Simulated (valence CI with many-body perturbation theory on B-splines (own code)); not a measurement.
# E1 line list for Og³⁶⁺

Method: valence CI with perturbative core correlation (CI+MBPT): four valence electrons over a frozen Dirac-Fock core [Xe] 4f14 5d10, a basis of 7 s, 7 p, 7 d, 7 f, 4 g, 2 h functions for each j, with the one-electron correlation potential Σ1 (screened to all orders), the two-electron term Σ2, the three-electron term Σ3, Breit, model QED; selected single and double excitations, second order for the rest, scaled by the run's own slope (own B-spline code, finite nucleus).

No measured spectrum was set against this ion. As an estimate, large intervals hold to a few tenths of a per cent, small ones and those within an open d or f shell to about a per cent. The start configuration was taken from a lighter ion of the sequence.

Lines 201 to 250 of 540 in falling wavelength, among levels below 70.985 eV, chosen from the strongest by gf and those to the six lowest levels. Wavelengths and rates use the calculated energies. Electric multipoles are in the length gauge, E1 and E2 with the static RPA response of the core. Weak lines are less certain than strong ones. Lines between different terms over intervals too small for the method are left out, as are lines whose strength nearly cancels. Where a level lies close to another of its J and parity, the split of strength between their lines is uncertain. The highest levels of a list are the least certain.

Levels are named by their leading jj configuration (3d3/2^4 stands for four electrons in 3d with j = 3/2), which in mixed levels can hold well under half, so a name can repeat and another be missing. Letters in brackets count levels of one name in rising energy.

| λ vac (Å) | Upper | Lower | A (s⁻¹) | S (a.u.) |
| --- | --- | --- | --- | --- |
| 518.3 | (5f5/2 5f7/2^2 6s) J=4 [e] | (5f5/2^2 5f7/2^2) J=3 [e] | 2.71e+05 | 1.67e-04 |
| 517.9 | (5f5/2^3 6s) J=2 [a] | (5f5/2^4) J=2 | 9.23e+05 | 3.17e-04 |
| 517.6 | (5f5/2 5f7/2^2 6s) J=4 [e] | (5f5/2^2 5f7/2^2) J=5 [e] | 1.60e+05 | 9.89e-05 |
| 513.8 | (5f7/2^3 6s) J=5 [a] | (5f5/2 5f7/2^3) J=5 [a] | 1.08e+05 | 7.94e-05 |
| 513.3 | (5f5/2 5f7/2^2 6s) J=2 [d] | (5f5/2^2 5f7/2^2) J=3 [c] | 2.05e+05 | 6.85e-05 |
| 513.2 | (5f5/2 5f7/2^2 6s) J=5 [c] | (5f5/2^2 5f7/2^2) J=6 [b] | 2.53e+05 | 1.86e-04 |
| 512.9 | (5f5/2^2 6s^2) J=2 | (5f5/2^3 6s) J=3 | 1.87e+05 | 6.23e-05 |
| 511.9 | (5f7/2^3 6s) J=6 | (5f5/2 5f7/2^3) J=6 [a] | 2.10e+05 | 1.81e-04 |
| 511.6 | (5f5/2 5f7/2^2 6s) J=4 [a] | (5f5/2^2 5f7/2^2) J=5 [a] | 1.01e+05 | 5.98e-05 |
| 511.4 | (5f5/2 5f7/2^2 6s) J=6 [d] | (5f5/2^2 5f7/2^2) J=5 [c] | 6.79e+04 | 5.83e-05 |
| 508.1 | (5f5/2^2 5f7/2 6s) J=1 [a] | (5f5/2^3 5f7/2) J=2 [a] | 3.85e+05 | 7.47e-05 |
| 508.0 | (5f5/2^2 5f7/2 6s) J=7 [a] | (5f5/2^3 5f7/2) J=6 [a] | 5.54e+04 | 5.38e-05 |
| 507.2 | (5f5/2 5f7/2^2 6s) J=7 [c] | (5f5/2^2 5f7/2^2) J=6 [c] | 1.88e+05 | 1.82e-04 |
| 505.5 | (5f5/2^2 5f7/2 6s) J=6 [b] | (5f5/2^3 5f7/2) J=7 | 5.18e+04 | 4.29e-05 |
| 503.5 | (5f5/2 5f7/2^2 6s) J=8 [a] | (5f5/2^2 5f7/2^2) J=8 [a] | 4.42e+04 | 4.73e-05 |
| 503.0 | (5f5/2^2 5f7/2 6s) J=3 [a] | (5f5/2^3 5f7/2) J=4 [a] | 6.93e+04 | 3.05e-05 |
| 502.8 | (5f5/2^2 5f7/2 6s) J=3 [b] | (5f5/2^3 5f7/2) J=3 [b] | 3.13e+05 | 1.37e-04 |
| 500.8 | (5f5/2 5f7/2^2 6s) J=7 [c] | (5f5/2^2 5f7/2^2) J=7 [b] | 7.65e+04 | 7.12e-05 |
| 500.5 | (5f5/2^2 5f7/2 6s) J=5 [b] | (5f5/2^3 5f7/2) J=4 [a] | 4.00e+04 | 2.73e-05 |
| 500.5 | (5f5/2 5f7/2 6s^2) J=3 | (5f5/2^2 5f7/2 6s) J=2 [c] | 2.04e+05 | 8.84e-05 |
| 498.7 | (5f5/2^2 5f7/2 6s) J=2 [b] | (5f5/2^3 5f7/2) J=3 [a] | 3.60e+05 | 1.10e-04 |
| 498.6 | (5f5/2 5f7/2^2 6s) J=6 [b] | (5f5/2^2 5f7/2^2) J=5 [a] | 9.01e+04 | 7.17e-05 |
| 498.6 | (5f5/2^2 5f7/2 6s) J=6 [c] | (5f5/2^3 5f7/2) J=5 [b] | 6.81e+05 | 5.41e-04 |
| 498.6 | (5f5/2 5f7/2^2 6s) J=6 [c] | (5f5/2^2 5f7/2^2) J=5 [b] | 9.86e+04 | 7.84e-05 |
| 497.8 | (5f5/2 5f7/2^2 6s) J=5 [c] | (5f5/2^2 5f7/2^2) J=4 [b] | 3.56e+05 | 2.38e-04 |
| 496.4 | (5f5/2^2 5f7/2 6s) J=5 [c] | (5f5/2^3 5f7/2) J=5 [b] | 3.93e+05 | 2.61e-04 |
| 496.0 | (5f5/2^2 5f7/2 6s) J=5 [d] | (5f5/2^3 5f7/2) J=4 [b] | 1.21e+06 | 7.99e-04 |
| 495.3 | (5f5/2 5f7/2^2 6s) J=4 [f] | (5f5/2^2 5f7/2^2) J=3 [e] | 4.56e+05 | 2.46e-04 |
| 494.7 | (5f5/2 5f7/2^2 6s) J=4 [f] | (5f5/2^2 5f7/2^2) J=5 [e] | 3.50e+05 | 1.88e-04 |
| 493.9 | (5f5/2^2 5f7/2 6s) J=3 [b] | (5f5/2^3 5f7/2) J=3 [a] | 1.21e+05 | 5.02e-05 |
| 493.2 | (5f5/2^2 5f7/2 6s) J=4 [c] | (5f5/2^3 5f7/2) J=3 [b] | 2.96e+05 | 1.58e-04 |
| 490.3 | (5f7/2^3 6s) J=6 | (5f5/2 5f7/2^3) J=5 [a] | 1.18e+05 | 8.90e-05 |
| 490.3 | (5f5/2^2 5f7/2 6s) J=2 [c] | (5f5/2^3 5f7/2) J=2 [b] | 1.62e+05 | 4.71e-05 |
| 489.2 | (5f5/2 5f7/2^2 6s) J=3 [e] | (5f5/2^2 5f7/2^2) J=3 [e] | 5.14e+05 | 2.08e-04 |
| 488.0 | (5f5/2 5f7/2^2 6s) J=3 [a] | (5f5/2^2 5f7/2^2) J=4 [a] | 1.91e+05 | 7.65e-05 |
| 487.9 | (5f7/2^3 6s) J=3 | (5f5/2^2 5f7/2^2) J=2 [g] | 1.61e+05 | 6.47e-05 |
| 487.6 | (5f5/2 5f7/2 6s^2) J=6 | (5f5/2^2 5f7/2 6s) J=5 [d] | 1.83e+05 | 1.36e-04 |
| 486.7 | (5f5/2^2 5f7/2 6s) J=1 [a] | (5f5/2^3 5f7/2) J=1 [a] | 4.56e+04 | 7.79e-06 |
| 486.2 | (5f5/2 5f7/2 6s^2) J=5 | (5f5/2^2 5f7/2 6s) J=6 [b] | 9.36e+04 | 5.84e-05 |
| 485.7 | (5f5/2^2 5f7/2 6s) J=4 [a] | (5f5/2^3 5f7/2) J=5 [a] | 2.37e+04 | 1.20e-05 |
| 485.3 | (5f5/2^2 5f7/2 6s) J=4 [e] | (5f5/2^3 5f7/2) J=3 [c] | 1.66e+05 | 8.43e-05 |
| 484.9 | (5f5/2^2 5f7/2 6s) J=8 | (5f5/2^3 5f7/2) J=8 | 3.56e+05 | 3.40e-04 |
| 484.6 | (5f5/2^2 5f7/2 6s) J=4 [c] | (5f5/2^3 5f7/2) J=3 [a] | 1.38e+05 | 6.97e-05 |
| 484.4 | (5f5/2^2 5f7/2 6s) J=4 [d] | (5f5/2^3 5f7/2) J=4 [b] | 9.74e+05 | 4.92e-04 |
| 484.1 | (5f5/2^3 6s) J=2 [b] | (5f5/2^4) J=2 | 5.87e+04 | 1.64e-05 |
| 483.1 | (5f5/2 5f7/2^2 6s) J=3 [f] | (5f5/2^2 5f7/2^2) J=2 [f] | 2.04e+05 | 7.96e-05 |
| 483.0 | (5f5/2 5f7/2^2 6s) J=4 [b] | (5f5/2^2 5f7/2^2) J=5 [a] | 2.88e+05 | 1.44e-04 |
| 482.9 | (5f7/2^3 6s) J=4 | (5f5/2 5f7/2^3) J=5 [a] | 3.42e+05 | 1.71e-04 |
| 482.8 | (5f5/2 5f7/2^2 6s) J=2 [e] | (5f5/2^2 5f7/2^2) J=2 [f] | 2.85e+05 | 7.92e-05 |
| 482.7 | (5f5/2 5f7/2^2 6s) J=3 [d] | (5f5/2^2 5f7/2^2) J=3 [c] | 1.05e+05 | 4.10e-05 |

Run time: the run behind this needed 4.1 min of wall time on one thread of Intel Xeon at 2.3 GHz. The host was shared with other jobs.
